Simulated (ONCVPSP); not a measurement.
**Mo: ONCV pseudisation with BLYP, scalar-relativistic reference atom.**

ONCVPSP 4.0.1 input, shortened (lines: element, Z, core and valence counts, functional; n l f; lmax; l rc ep ncon nbas qcut; lloc lpopt rc5 dvloc0; l nproj debl; icmod fcfact rcfact), BLYP, scalar-relativistic:

```
  Mo 42.00    6    3  -106131      upf
    1    0    2.00
    2    0    2.00
    2    1    6.00
    3    0    2.00
    3    1    6.00
    3    2   10.00
    4    0    2.00
    4    1    6.00
    4    2    5.00
    2
    0    1.20    0.00    3    7    6.20
    1    2.05    0.00    4    9    7.00
    2    2.65    0.00    3    8    5.90
    4    5    0.75    0.00
    0    1    1.20
    1    1    2.00
    2    2    2.30
    3    4.50    1.80
```

All-electron outer shells of the reference configuration (BLYP, scalar-relativistic, ld1.x):

```csv
shell,level (eV),outermost node (bohr),outermost maximum (bohr)
4s,-71.09,0.51,0.99
4p,-45.22,0.52,1.06
4d,-10.37,0.53,1.38
```

(1) Estimate the cutoffs (Ha) at which the residual kinetic energy of the hardest occupied pseudo-wave falls to 1 and 0.1 mHa per electron.

(2) What does a ghost test show?

(3) Which valence shell sets the plane-wave cutoff?

Answers

(1) 55 Ha and 127 Ha.

(2) Ghosts flagged at negative energy: s at -235.6 eV; GHOST(+) flagged for d at 309.6 eV. A true bound ghost makes a file unfit for plane-wave use.

(3) 4s: 55 Ha for 1 mHa per electron, against 13 Ha for 4p.

Its largest configuration-test error is +121 meV (4s2 4p6 4d3). 2 of 4 tests not solved or not reliable.

Timing: the ONCVPSP run behind this took 2.5 s (wall time) on one thread (processor not recorded).
